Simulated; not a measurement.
Al2H6Si2 (`[SiH3][Al]1[AlH][SiH2]1`). The species carries charge 0 and has multiplicity 1.

```xyz
10

Si    1.5536    0.0451    1.8028
Al    0.2289   -0.3584   -0.2303
Al   -0.5115   -0.6667   -2.5761
Si   -2.0182    0.1927   -1.0008
H     2.4041   -1.1402    2.1090
H     2.4592    1.2162    1.6281
H     0.6852    0.3054    2.9850
H    -0.6174   -1.5739   -3.8711
H    -0.9186    1.1207   -0.3452
H    -3.2652    0.8591   -0.5014
```

Q: List the harmonic frequencies (cm⁻¹, unscaled) at PBE0-D4/def2-TZVP. (Estimate.)

A: Computed: 26, 81, 92, 242, 250, 323, 393, 415, 425, 445, 462, 504, 522, 567, 847, 934, 935, 1158, 1757, 1921, 2136, 2196, 2207, 2211.

Q: Is this a minimum?

A: Yes, all 24 modes are real.

Q: Give the ideal-gas thermochemistry at 298.15 K and 1 bar (rigid rotor, harmonic oscillator; point group C1, symmetry number 1).

A: Zero-point energy 125.9 kJ/mol; H(298) − E = 151.5 kJ/mol; entropy 391.9 J/(mol·K), of which translation 168.2, rotation 119.0, vibration 104.7; G(298) − E = 34.7 kJ/mol. Modes under 100 cm⁻¹ are hindered rotations or soft bends, so the harmonic entropy is rough.

Q: Rotational constants (cm⁻¹)?

A: 0.1759, 0.03748, 0.03142.

Wall times of runs on this molecule (10 atoms): PBE0-D4/def2-TZVP relaxation, 27 s; PBE0-D4/def2-TZVP vibrational analysis, 2.7 min. They ran on 2 threads of AMD EPYC 9R14. The hosts were shared with other jobs. The program was a development build.
